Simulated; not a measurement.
Reactions of C₂H₄OSSe (`[SeH]C1OCS1`).

Gas-phase electronic energies from the program, PBE0-D4/def2-TZVP geometries. CCSD(T)/CBS adds triple-zeta CCSD(T) − MP2 to the extrapolated MP2 energy (def2 sets, frozen cores). This one scheme is used for every species. DFT in def2-TZVPP. For Ge, Se outer-core shells are correlated without core-valence functions, which leaves a few kJ/mol of doubt a bond. Scalar relativity is left out up to krypton. One conformer a species, not always the lowest.

```json
{"reaction": "`[SeH]C1OCS1` + `[NH2][AlH2]` → `[NH2][AlH][SeH]` + `C1OCS1`", "CCSD(T)/CBS(def2) (eV)": "-1.61"}
{"reaction": "`[SeH]C1OCS1` + `C1CO1` → `[SeH]C1CO1` + `C1OCS1`", "CCSD(T)/CBS(def2) (eV)": "?"}
{"reaction": "`[SeH]C1OCS1` + `C=CCN` → `C=CC(N)[SeH]` + `C1OCS1`", "CCSD(T)/CBS(def2) (eV)": "-0.04"}
{"reaction": "`[SeH]C1OCS1` + `C[O][GeH2][CH3]` → `C[O][GeH]([CH3])[SeH]` + `C1OCS1`", "CCSD(T)/CBS(def2) (eV)": "-1.06"}
{"reaction": "`[SeH]C1OCS1` + `[CH2]1[AlH][SiH2]1` → `[SeH][SiH]1[CH2][AlH]1` + `C1OCS1`", "CCSD(T)/CBS(def2) (eV)": "-1.06"}
```

Fill in the missing values. (Best estimate.)

The program gave: `[SeH]C1OCS1` + `C1CO1` → `[SeH]C1CO1` + `C1OCS1`: +0.15 eV.

Largest T1 diagnostic: 0.013, for `[CH2]1[AlH][SiH2]1`.

Wall times of runs on species here: PBE0-D4/def2-TZVP vibrational analysis (8 runs), 15 to 90 s each. They ran on 2 to 4 threads of various AMD EPYC, Arm Neoverse and Intel Xeon processors (where recorded). Some shared hosts; development build.
